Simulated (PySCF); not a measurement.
Compound: C₄H₉O₃ (doublet state).
SMILES with atom numbers: `[CH3:1][O:2][CH2:3][CH2:4][C@H:5]([O:6])[OH:7]` (hydrogens: H8, H9, H10 on C1; H11, H12 on C3; H13, H14 on C4; H15 on C5; H16 on O7)

The calculation used PySCF, PBE0-D3(BJ)/def2-SVP geometry optimisation, gas phase.

Task: List the bond lengths, angles and torsions at this level.

Result: 
```csv
bond,length (Å),order
C1–O2,1.396,single
O2–C3,1.396,single
C3–C4,1.523,single
C4–C5,1.556,single
C5–O6,1.317,single
C5–O7,1.398,single
C1–H8,1.108,single
"C1–H9, C1–H10",1.103,single
C3–H11,1.111,single
C3–H12,1.099,single
C4–H13,1.099,single
C4–H14,1.101,single
C5–H15,1.123,single
O7–H16,0.965,single
```

Bonds in one row agree within 0.01 Å and their mean is given. Orders are formal, as drawn. A selection of angles:
```csv
angle,degrees
O2–C1–H8,111.7
O2–C1–H9,113.0
O2–C1–H10,107.6
H8–C1–H9,107.9
C1–O2–C3,115.0
O2–C3–C4,112.5
O2–C3–H11,110.8
O2–C3–H12,107.3
C4–C3–H11,109.8
C4–C3–H12,108.7
H11–C3–H12,107.5
C3–C4–C5,111.4
C3–C4–H13,112.1
C3–C4–H14,109.5
C5–C4–H13,107.6
C5–C4–H14,107.9
H13–C4–H14,108.2
C4–C5–O6,108.3
C4–C5–O7,110.4
C4–C5–H15,105.7
O6–C5–O7,115.8
O6–C5–H15,108.6
O7–C5–H15,107.6
C5–O7–H16,106.1
```

Torsions: C1–O2–C3–C4 -77° (synclinal); O2–C3–C4–C5 -176° (antiperiplanar); C3–C4–C5–O6 180° (antiperiplanar); H16–O7–C5–C4 115° (anticlinal).

Of the pairs four or more bonds apart, O7···H12 is among the closest relative to their van der Waals radii: 2.49 Å, 92 % of the sum of Bondi's values. O2 (oxygen bonded to 2 C) is bent (angle 115.0°). O7 (oxygen bonded to C and H) is bent (angle 106.1°). The C–O distances run from 1.317 Å (C5–O6, drawn single) to 1.398 Å (C5–O7, drawn single), a spread of 0.081 Å. The 2 C–C bonds span 1.523 Å (C3–C4, drawn single) to 1.556 Å (C4–C5, drawn single), a spread of 0.033 Å.

Point group: C1 (no symmetry element, even within 0.4 Å). No PBE0-D3(BJ)/def2-SVP frequencies stand behind this structure, so it isn't proved a minimum. ⟨S²⟩ = 0.755 (exact for a doublet: 0.75). Torsions: C1–O2–C3–C4 -77°, O2–C3–C4–C5 -176°, C3–C4–C5–O6 180°, C4–C5–O7–H 115°.

One conformer stands for the species.

Cost: the PBE0-D3(BJ)/def2-SVP geometry optimisation behind this (16 atoms in its input) took 2 min of wall time on one thread (processor not recorded).
